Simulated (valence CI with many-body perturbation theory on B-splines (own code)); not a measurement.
**Rn⁷⁹⁺ in brief**

Calculated by relativistic CI+MBPT: five valence electrons over a frozen Dirac-Fock core [He], radial functions for each j: 11 s, 11 p, 10 d, 8 f, 5 g, 2 h, with the one-electron correlation potential Σ1 (screened to all orders), the two-electron term Σ2, the three-electron term Σ3, Breit, model QED; selected single and double excitations, second order for the rest, scaled by the run's own slope (own B-spline code, finite nucleus).

No measured spectrum was set against this ion. As an estimate, large intervals hold to a few tenths of a per cent, small ones and those within an open d or f shell to about a per cent. Among the levels kept, up to 7900 cm⁻¹ of a level comes from second order outside the variational space, and about a tenth of that is noise between levels of different J, which matters for small intervals.

Levels are named by their leading jj configuration (3d3/2^4 stands for four electrons in 3d with j = 3/2), which in mixed levels can hold well under half, so a name can repeat and another be missing.

Rates and lifetimes use the calculated energies. Strong lines usually hold to 10 to 20 %, long lifetimes can be off by a factor of two.

What is the ground level?

(2s^2 2p1/2^2 2p3/2) J=3/2, composition 49 % 2s2.2p3 2P° + 28 % 2s2.2p3 2D° + 23 % 2s2.2p3 4S°, g = 1.293.

What is the ionisation energy?

22997 eV; NIST lists 22990 ± 140 eV (theoretical).

Among levels below 157900 × 10³ cm⁻¹, which E1 lines absorb most strongly from the ground level?

to (2s^2 2p1/2^2 3d5/2) J=5/2 at 0.09410 nm, f = 0.547; to (2s^2 2p1/2 2p3/2 3d3/2) J=5/2 at 0.07819 nm, f = 0.486; to (2s^2 2p1/2 2p3/2 3d3/2) J=3/2 at 0.07816 nm, f = 0.290.

Name the longest-lived excited levels whose lifetime is computed, and their main decay.

(2s^2 2p1/2 2p3/2^2) J=5/2 at 23032 × 10³ cm⁻¹ lives 27.9 ps, mostly by M1 to (2s^2 2p1/2^2 2p3/2) J=3/2; (2s^2 2p1/2 2p3/2^2) J=1/2 at 23587 × 10³ cm⁻¹ lives 9.14 ps, mostly by M1 to (2s^2 2p1/2^2 2p3/2) J=3/2; (2s^2 2p1/2 2p3/2^2) J=3/2 at 22852 × 10³ cm⁻¹ lives 4.92 ps, mostly by M1 to (2s^2 2p1/2^2 2p3/2) J=3/2.

How well does LS coupling describe the low levels?

Among the lowest 20 levels the leading LS term, summed over configurations, holds 64 % on average. For single configurations the figures are 63 % in LS and 100 % in jj coupling. Terms mix most in the J = 3/2 level at 103650 × 10³ cm⁻¹, where the leading one holds 36 %.

Where does the other parity begin?

At (2s 2p1/2^2 2p3/2^2) J=5/2, 26433 × 10³ cm⁻¹.

Run time: a run of the calculation behind this took 2.1 min on one thread of Arm Neoverse V2. The host was shared with other jobs, which can slow a run.
